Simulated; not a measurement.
A set of 12 reactions (ligand exchange), with CCSD(T)/CBS values in kJ/mol:

```tsv
reaction	ΔE
`[BH2][GaH][SiH2]C` + `N[PH][AlH2]` → `C[SiH2]N[PH][AlH2]` + `[BH2][GaH2]`	-39.7
`[SiH3][SiH2][SiH]1[CH2][AlH]1` + HCl → `[SiH3][SiH2]Cl` + `[CH2]1[AlH][SiH2]1`	-66.1
`OB(O)[Te]C(F)(F)F` + `CC[SeH]` → `CC[Se]B(O)O` + `FC(F)(F)[TeH]`	-6.9
`F/C(Br)=C\[SiH3]` + `[NH2][Ge][OH]` → `[NH2][Ge][O][SiH3]` + `C=C(F)Br`	-99.0
`CB(N)B(O)Cl` + `O[SiH3]` → `CB(N)O[SiH3]` + `OBCl`	-136.6
`COC[SiH2]F` + `B[SeH]` → `B[Se][SiH2]F` + `COC`	-79.9
`[Cl][Cd][Br]` + `O[SiH3]` → `[SiH3][O][Cd][Cl]` + HBr	119.2
`[Cl][Cd][Br]` + CH₃OH → `C[O][Cd][Cl]` + HBr	149.8
`[BH2][GaH][SiH2]C` + CH₃SH → `BSC` + `C[SiH2][GaH2]`	-113.2
`B[CH2][SnH3]` + `OC[SiH2]Cl` → `BOC[SiH2]Cl` + `[CH3][SnH3]`	-111.9
`C[SiH](O)CS` + `O[SiH2]O` → `C[SiH](O)O[SiH2]O` + CH₃SH	-127.9
`C=NC[SiH3]` + `[SiH3]C[SeH]` → `[SiH3]C[Se][SiH3]` + `C=NC`	-68.8
```

Gas-phase electronic energies from the program, PBE0-D4/def2-TZVP geometries. CCSD(T)/CBS is the MP2 limit (def2-TZVPP, def2-QZVPP) plus CCSD(T) − MP2 in def2-TZVPP, frozen cores. This one scheme is used for every species. Functionals use def2-TZVPP. B3LYP here is the variant with VWN-RPA as its local correlation; programs differ in this. def2 core potentials past Kr. For Br, Cd, Ga, Ge, Se, Sn, Te outer-core shells are correlated without core-valence functions, which leaves a few kJ/mol of doubt a bond. Scalar relativity is left out up to krypton. Each species was taken in one conformer, which may not be the lowest.

Question: Give the mean, mean absolute and largest difference (level minus CCSD(T)/CBS, kJ/mol) for: PBE-D4, r2SCAN-D4, B3LYP-D4, B2PLYP, PBE, r2SCAN, PBE0, B3LYP, MP2/def2-TZVPP, SCS-MP2/def2-TZVPP, HF/def2-QZVPP, MP2/def2-QZVPP, MP2/CBS(def2), CCSD/CBS(def2). (Estimate.)

Answer: The calculation gave: 
| level | mean | mean absolute | largest |
| --- | --- | --- | --- |
| PBE-D4 | 4.7 | 9.0 | 16.7 |
| r2SCAN-D4 | -0.7 | 3.1 | -8.3 |
| B3LYP-D4 | -2.3 | 3.5 | -7.5 |
| B2PLYP | -3.4 | 4.5 | -9.2 |
| PBE | 4.9 | 8.5 | 20.7 |
| r2SCAN | -0.6 | 2.9 | -7.8 |
| PBE0 | 3.8 | 4.6 | 13.4 |
| B3LYP | -2.0 | 4.8 | -10.4 |
| MP2/def2-TZVPP | -3.6 | 3.7 | -8.9 |
| SCS-MP2/def2-TZVPP | -5.2 | 5.6 | -10.2 |
| HF/def2-QZVPP | -8.2 | 16.5 | -30.1 |
| MP2/def2-QZVPP | -3.0 | 3.1 | -7.9 |
| MP2/CBS(def2) | -1.9 | 3.4 | -7.1 |
| CCSD/CBS(def2) | -0.5 | 2.6 | 5.3 |

The largest T1 diagnostic in the set is 0.016, for `C[O][Cd][Cl]` (customary mark 0.02).

CCSD(T)/CBS is a level of theory with its own doubt, and the functionals carry their triple-zeta basis error, so these figures describe this set and don't rank the functionals.

Wall-clock times of runs on species here (2 to 14 atoms): PBE-D4/def2-TZVPP single point (43 runs), 0.25 to 4.2 s each on 2 to 4 threads, plus one NVIDIA H100 GPU for 3 of the runs; r2SCAN-D4/def2-TZVPP single point (43 runs), 0.6 to 8 s each on 2 to 4 threads, plus one NVIDIA H100 GPU for 3 of the runs; CCSD(T)/def2-QZVPP single point (7 runs), 0.95 s to 4.8 min each on 2 to 4 threads, plus one NVIDIA H100 GPU for one of the runs; PBE0-D4/def2-TZVP vibrational analysis (33 runs), 1.5 s to 4.6 min each on 2 to 4 threads. They ran on various AMD EPYC, Arm Neoverse and Intel Xeon processors (where recorded). Some hosts and some GPUs were shared, and the program was a development build.
